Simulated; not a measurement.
Geometry optimisation of C2H6GeOS, SMILES `C=[CH][GeH]([OH])[SH]`.

```yaml
crystal:
  periodic: [false, false, false]
  atoms:
    - {symbol: C, position_ang: [-1.512013, 0.372716, 1.078013]}
    - {symbol: C, position_ang: [-0.672045, -0.634129, 0.774351]}
    - {symbol: Ge, position_ang: [1.013316, -0.294079, -0.121734]}
    - {symbol: O, position_ang: [1.113275, 1.508043, -0.150026]}
    - {symbol: S, position_ang: [1.028640, -1.133044, -2.211418]}
    - {symbol: H, position_ang: [-2.482069, 0.191190, 1.573097]}
    - {symbol: H, position_ang: [-1.254581, 1.419474, 0.843421]}
    - {symbol: H, position_ang: [-0.936643, -1.680200, 1.008846]}
    - {symbol: H, position_ang: [2.264299, -0.928431, 0.546509]}
    - {symbol: H, position_ang: [1.733002, 1.800046, -0.844073]}
    - {symbol: H, position_ang: [-0.229882, -0.678587, -2.476286]}
basis:
  gaussian: {orbitals: def2-TZVP}
hamiltonian: {xc: pbe0, dispersion: d4}
relax: {f_tol: 0.005, max_steps: 150}
```

```sh
$ dft run in.yaml --threads 4 --pin off --events-out ev --progress --plain --max-ram 10444MiB
```

Shortened log:

```
Functional definition: PBE0
mean field -71559.54264642 eV, -2629.7646874557 hartree, gradient 3.8e-5 eV, S^2 0.000000; 0 other end points of the search recorded, 0 dependent functions left out
relax step   1: F+E_penalty+E_count = -71559.76858503 eV  Δ(F+E_penalty+E_count) = +0.000e0 eV  max|allowed force component| = 5.755e-1 eV/Å  Δτ_max = 0.0000 Å  (30 SCF iters, accepted)
mean field -71559.59113622 eV, -2629.7664694231 hartree, gradient 8.2e-6 eV, S^2 0.000000; 0 other end points of the search recorded, 0 dependent functions left out
relax step   2: F+E_penalty+E_count = -71559.81859421 eV  Δ(F+E_penalty+E_count) = -5.001e-2 eV  max|allowed force component| = 2.464e-1 eV/Å  Δτ_max = 0.0487 Å  (33 SCF iters, accepted)
mean field -71559.59329710 eV, -2629.7665488339 hartree, gradient 7.9e-6 eV, S^2 0.000000; 0 other end points of the search recorded, 0 dependent functions left out
relax step   3: F+E_penalty+E_count = -71559.82117199 eV  Δ(F+E_penalty+E_count) = -2.578e-3 eV  max|allowed force component| = 1.232e-1 eV/Å  Δτ_max = 0.0469 Å  (33 SCF iters, accepted)
mean field -71559.59640247 eV, -2629.7666629543 hartree, gradient 7.6e-6 eV, S^2 0.000000; 0 other end points of the search recorded, 0 dependent functions left out
relax step   4: F+E_penalty+E_count = -71559.82419720 eV  Δ(F+E_penalty+E_count) = -3.025e-3 eV  max|allowed force component| = 7.565e-2 eV/Å  Δτ_max = 0.0318 Å  (33 SCF iters, accepted)
mean field -71559.59676518 eV, -2629.7666762837 hartree, gradient 7.6e-6 eV, S^2 0.000000; 0 other end points of the search recorded, 0 dependent functions left out
relax step   5: F+E_penalty+E_count = -71559.82443793 eV  Δ(F+E_penalty+E_count) = -2.407e-4 eV  max|allowed force component| = 7.410e-2 eV/Å  Δτ_max = 0.0328 Å  (33 SCF iters, accepted)
mean field -71559.59739708 eV, -2629.7666995054 hartree, gradient 7.6e-6 eV, S^2 0.000000; 0 other end points of the search recorded, 0 dependent functions left out
relax step   6: F+E_penalty+E_count = -71559.82500632 eV  Δ(F+E_penalty+E_count) = -5.684e-4 eV  max|allowed force component| = 4.283e-2 eV/Å  Δτ_max = 0.0206 Å  (34 SCF iters, accepted)
mean field -71559.59757424 eV, -2629.7667060160 hartree, gradient 7.6e-6 eV, S^2 0.000000; 0 other end points of the search recorded, 0 dependent functions left out
relax step   7: F+E_penalty+E_count = -71559.82519014 eV  Δ(F+E_penalty+E_count) = -1.838e-4 eV  max|allowed force component| = 1.011e-2 eV/Å  Δτ_max = 0.0041 Å  (34 SCF iters, accepted)
mean field -71559.59756295 eV, -2629.7667056010 hartree, gradient 7.6e-6 eV, S^2 0.000000; 0 other end points of the search recorded, 0 dependent functions left out
relax step   8: F+E_penalty+E_count = -71559.82520311 eV  Δ(F+E_penalty+E_count) = -1.297e-5 eV  max|allowed force component| = 2.053e-2 eV/Å  Δτ_max = 0.0077 Å  (34 SCF iters, accepted)
mean field -71559.59777702 eV, -2629.7667134681 hartree, gradient 7.6e-6 eV, S^2 0.000000; 0 other end points of the search recorded, 0 dependent functions left out
relax step   9: F+E_penalty+E_count = -71559.82530004 eV  Δ(F+E_penalty+E_count) = -9.694e-5 eV  max|allowed force component| = 7.461e-3 eV/Å  Δτ_max = 0.0147 Å  (33 SCF iters, accepted)
mean field -71559.59790877 eV, -2629.7667183096 hartree, gradient 7.6e-6 eV, S^2 0.000000; 0 other end points of the search recorded, 0 dependent functions left out
relax step  10: F+E_penalty+E_count = -71559.82532946 eV  Δ(F+E_penalty+E_count) = -2.941e-5 eV  max|allowed force component| = 5.095e-3 eV/Å  Δτ_max = 0.0078 Å  (34 SCF iters, accepted)
mean field -71559.59792618 eV, -2629.7667189494 hartree, gradient 7.6e-6 eV, S^2 0.000000; 0 other end points of the search recorded, 0 dependent functions left out
relax step  11: F+E_penalty+E_count = -71559.82533928 eV  Δ(F+E_penalty+E_count) = -9.822e-6 eV  max|allowed force component| = 2.295e-3 eV/Å  Δτ_max = 0.0016 Å  (35 SCF iters, accepted)
mean field -71559.59792618 eV, -2629.7667189494 hartree, gradient 7.6e-6 eV, S^2 0.000000; 1 other end points of the search recorded, 0 dependent functions left out
Total energy: -71559.82537084 eV, -2629.7750773865 hartree
Atom 0 at    -1.498366     0.368271     1.098112 Å, force    -0.000680     0.000733     0.001652 eV/Å
Atom 1 at    -0.684778    -0.625816     0.763586 Å, force     0.002036    -0.002295    -0.000090 eV/Å
Atom 2 at     0.989781    -0.293961    -0.125342 Å, force    -0.000080    -0.000304    -0.001776 eV/Å
Atom 3 at     1.097956     1.481904    -0.190810 Å, force     0.000143     0.000399    -0.000768 eV/Å
Atom 4 at     1.039754    -1.140132    -2.182755 Å, force     0.002028    -0.001305    -0.001389 eV/Å
Atom 5 at    -2.448817     0.184704     1.591492 Å, force    -0.001346    -0.000647     0.000078 eV/Å
Atom 6 at    -1.242696     1.403122     0.894007 Å, force     0.000298     0.001593    -0.000812 eV/Å
Atom 7 at    -0.960014    -1.655546     0.975374 Å, force    -0.001795     0.000215     0.000622 eV/Å
Atom 8 at     2.230859    -0.893632     0.559341 Å, force     0.000129    -0.000312     0.000019 eV/Å
Atom 9 at     1.717211     1.777662    -0.862005 Å, force     0.000241     0.001522     0.000880 eV/Å
Atom 10 at    -0.175589    -0.663576    -2.500299 Å, force    -0.000974     0.000402     0.001583 eV/Å
Dipole moment:    -0.140644     0.002148     0.071724 e Å
```

Run time 20 s (4 threads of an AMD EPYC 9R45 on a shared host); peak host memory 0.7 GiB.
